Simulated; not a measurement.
`[CH3][AlH][AlH][F]` + `[NH2][ZnH]` → `[NH2][Zn][AlH][F]` + `[CH3][AlH2]`  (formal exchange of groups at the Al–Al bond)

Computed with an electronic-structure code on PBE0-D4/def2-TZVP structures; ΔE is electronic, products minus reactants. CCSD(T)/CBS adds triple-zeta CCSD(T) − MP2 to the extrapolated MP2 energy (def2 sets, frozen cores). This one scheme is used for every species. DFT in def2-TZVPP. Scalar relativity is left out up to krypton. One conformer a species, not always the lowest.

```tsv
level	ΔE (kJ/mol)
BLYP-D4	-35.8
r2SCAN-D4	-32.9
r2SCANh	-33.0
MP2/CBS(def2)	-36.9
```

Problem. What does CCSD(T)/CBS give? (An estimate is asked.)

Solution. Computed: -33.1 kJ/mol. The listed levels differ from it by -2.7, 0.2, 0.1, -3.8 kJ/mol.

Largest T1 diagnostic among the species: 0.016.

At CCSD(T), def2-SVP lies −4.2 kJ/mol from the extrapolated value and def2-TZVPP +4.3 kJ/mol. Leaving LDA and LC-ωPBE aside and taking each functional with its dispersion term where it has one, the values, not all of them listed here, spread over 12.7 kJ/mol, from ωB97M-V to PBE-D4. In def2-TZVPP, CCSD(T) changes the Hartree–Fock value by +8.3 kJ/mol (the triples alone add +0.5 kJ/mol) and MP2 changes it by +4.6 kJ/mol.

CCSD(T)/CBS has its own doubt, a few kJ/mol, so smaller differences from it don't rank the levels.

Wall times of runs on species here (5 to 9 atoms): CCSD(T)/def2-SVP single point (2 runs), 0.55 to 2.9 s each; PBE0-D4/def2-TZVP vibrational analysis (4 runs), 24 s to 2.5 min each. They ran on 2 threads of Arm Neoverse V1 (where recorded). Some hosts were shared, so the times are rough. The program was a development build.
